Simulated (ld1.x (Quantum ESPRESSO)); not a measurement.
# Pseudopotential generation for Li: TM semilocal, PBE, scalar-relativistic.

```json
{
 "Element": "lithium",
 "Generator": "ld1.x (Quantum ESPRESSO) 7.5",
 "Type": "norm-conserving Troullier–Martins (semilocal form)",
 "Functional": "PBE",
 "Relativity": "scalar-relativistic",
 "Frozen core": "[He]",
 "Valence charge": "1",
 "Reference configuration": "2s1 2p0",
 "Partial waves": "2s (bound): rc 3.35 bohr; 2p (bound, empty): rc 4.20 bohr",
 "Local potential": "the p channel",
 "Core correction": "Bessel-smoothed model core, default radius (core density twice the valence density)"
}
```

All-electron outer shells of the reference configuration (PBE, scalar-relativistic, ld1.x):

```tsv
shell	level (eV)	outermost node (bohr)	outermost maximum (bohr)
1s	-51.85	–	0.36
2s	-2.87	0.83	3.12
2p	-1.09	–	3.81
```

What the tests gave:

```
Cutoffs needed           : 6 Ry and 6 Ry (the cutoffs (Ry, on a coarse ladder) from which the occupation-weighted sum of valence levels, in a spherical-Bessel basis at the reference potential, stays within 10 and 1 mRy of its value at 400 Ry)
Ghost test               : no extra level below or beside the all-electron valence levels (s, p tested); the semilocal form is local in each channel, so this says nothing of the separable form that plane-wave codes build from it (spherical-Bessel basis up to 400 Ry, 20 bohr box)
Largest excitation error : -10 meV (all-electron minus pseudo) for 2s0 2p1, out of 2 test configurations
```

Generation and tests took about 0.52 s on one core of a shared server CPU.
